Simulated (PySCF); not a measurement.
One formula, C9H10, several structures.

PySCF, B3LYP/def2-SVPD, density fitting, gas phase; each molecule at its own PBE0-D3(BJ)/def2-SVP geometry, one conformer. Singlet excitations by full TDDFT with frozen cores, triplets by Tamm–Dancoff TDDFT and ionisation energies by ΔSCF, from the lowest of the holes tried. 

Torsions of the conformers computed, which needn't be the lowest (atom-mapped SMILES):
- `[CH:1]#[C:2][C:3]#[C:4][CH2:5][C:6](=[CH2:7])[CH2:8][CH3:9]`: C4–C5–C6–C7 130°, C5–C6–C8–C9 -57°
- `[CH2:1]=[C:2]([CH3:3])[c:4]1[cH:5][cH:6][cH:7][cH:8][cH:9]1`: C1–C2–C4–C5 -154°
- `[CH2:1]=[CH:2]/[CH:3]=[CH:4]/[C:5](=[CH2:6])[C:7]#[C:8][CH3:9]`: C1–C2–C3–C4 180°, C3–C4–C5–C6 180°

The conformers of `c1ccc2c(c1)CCC2` aren't listed.

Reference: `C#CC#CCC(=C)CC`, with HOMO energy -6.95 eV, LUMO energy -0.89 eV, lowest singlet excitation 4.61 eV, lowest triplet excitation 3.76 eV, mean polarisability 116.6 au and vertical ionisation energy 8.81 eV.

Changes against it:

```
         molecule  Δ electronic energy (kcal/mol)  Δ HOMO energy (eV)  Δ LUMO energy (eV)  Δ lowest singlet excitation (eV)  Δ lowest triplet excitation (eV)  Δ mean polarisability (au)  Δ vertical ionisation energy (eV)
C=C/C=C/C(=C)C#CC                           -23.6               +0.95               -0.82                             -0.17                             -1.34                       +13.7                              -1.08
  c1ccc2c(c1)CCC2                           -98.4               +0.44               +0.46                             +0.54                             +0.29                       -15.1                              -0.37
```

Rows whose labels were lost:

| row | Δ electronic energy (kcal/mol) | Δ HOMO energy (eV) | Δ LUMO energy (eV) | Δ lowest singlet excitation (eV) | Δ lowest triplet excitation (eV) | Δ mean polarisability (au) | Δ vertical ionisation energy (eV) |
| --- | --- | --- | --- | --- | --- | --- | --- |
| P | -72.2 | +0.57 | +0.41 | +0.45 | +0.26 | -12.2 | -0.51 |
| Q | -84.1 | +0.59 | -0.23 | +0.27 | -0.42 | -7.7 | -0.59 |

Q: Which row belongs to which of `C=C(C)c1ccccc1` and `Cc1ccc2c(c1)CC2`?

A: P = `Cc1ccc2c(c1)CC2` and Q = `C=C(C)c1ccccc1`. P and Q are told apart most clearly by the electronic energy (-72.2 against -84.1 kcal/mol).

Timing: 5 timed runs behind this (TDDFT B3LYP/def2-SVPD; inputs of 19 atoms) needed 2.7 to 9.9 min of wall time each (median 4.4 min), on one thread of Arm Neoverse N1 (where recorded). Some hosts were shared, so the times are rough.
